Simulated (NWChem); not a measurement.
Species: C$_{3}$H$_{4}$O$_{3}$; SMILES O=CC1OCO1

```xyz
10

O     -0.0008    -2.4121    -0.0726
C      0.0011    -1.3054     0.3845
C      0.0005    -0.0442    -0.4712
O     -1.0238     0.8500    -0.0927
C     -0.0004     1.7584     0.2602
O      1.0238     0.8512    -0.0932
H      0.0033    -1.0996     1.4860
H      0.0003    -0.3148    -1.5457
H     -0.0012     2.6769    -0.3591
H     -0.0003     2.0253     1.3345
```
Atoms are numbered in this order, from 1.

Results from NWChem. The geometry was optimised at PBE0/def2-SVP. Level: M06-2X/def2-SVP with SMD (1 M gas to 1 M solution), gas-phase geometry.

For solvent water:

| Item | Result |
|---|---|
| solvation free energy (kcal/mol) | -6.3 |
| cavity-dispersion-structure term (kcal/mol) | 3.9 |
| dipole in solution (D) | 3.31 |

### Question
How do the values read with solvent anisole instead?

### Answer
| Item | Result |
|---|---|
| solvation free energy (kcal/mol) | -5.2 |
| cavity-dispersion-structure term (kcal/mol) | -1.4 |
| dipole in solution (D) | 2.91 |
